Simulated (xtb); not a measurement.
The xtb input:
```
$ xtb mol.xyz --gfn 2 --chrg -1 --opt vtight --json

# file mol.xyz
4

C      0.01738896    -0.02576977     0.34647723
F     -0.05226215     1.28072455    -0.11621584
F      1.12969463    -0.62891702    -0.14549424
F     -1.10283102    -0.60860882    -0.10983920
```

Question: What does this run give for the HOMO-LUMO gap, total energy at the end of the optimisation?

Answer: 
```json
{
 "HOMO-LUMO gap": "9.86 eV",
 "total_energy_at_the_end_of_the_optimisation": "-33.037537 Ry"
}
```
